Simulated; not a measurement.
Results of a calculation; reference values are marked as such.
Species: Pa II. Configuration: [Rn] 5f2 7s2 (the NIST ground configuration). Level of theory: scalar-relativistic Kohn-Sham, PBE, spin-polarised, spherical densities, point nucleus; open shells are filled with parallel spins first (spin-orbit coupling, left out, can overturn this in heavy ions) (a radial shooting solver on a logarithmic mesh with Libxc functionals).

Unscreened Slater integrals over Kohn-Sham orbitals (hartree). They are taken over the spin-up orbitals.

integral      value
F0(7s,7s)   0.24087
F0(7s,5f)   0.29869
G3(7s,5f)  0.025379
F0(7s,6p)   0.29254
G1(7s,6p)  0.030097
F0(7s,6s)   0.29970
G0(7s,6s)  0.012950
F0(5f,5f)   0.59669
F2(5f,5f)   0.29017
F4(5f,5f)   0.18664
F6(5f,5f)   0.13593
F0(5f,6p)   0.52489
F2(5f,6p)   0.24689
G2(5f,6p)   0.18481
G4(5f,6p)   0.13286
F0(5f,6s)   0.59302
G3(5f,6s)   0.20210
F0(6p,6p)   0.48804
F2(6p,6p)   0.26708
F0(6p,6s)   0.53218
G1(6p,6s)   0.33262
F0(6s,6s)   0.59729

Derived for the open shells (J is the average intra-shell exchange parameter used in DFT+U). 5f: F4/F2 = 0.643, F6/F2 = 0.468, J = (286 F2 + 195 F4 + 250 F6)/6435 = 0.02383 hartree.

Cost: the run behind this took 0.29 s of wall time on one thread (processor not recorded).
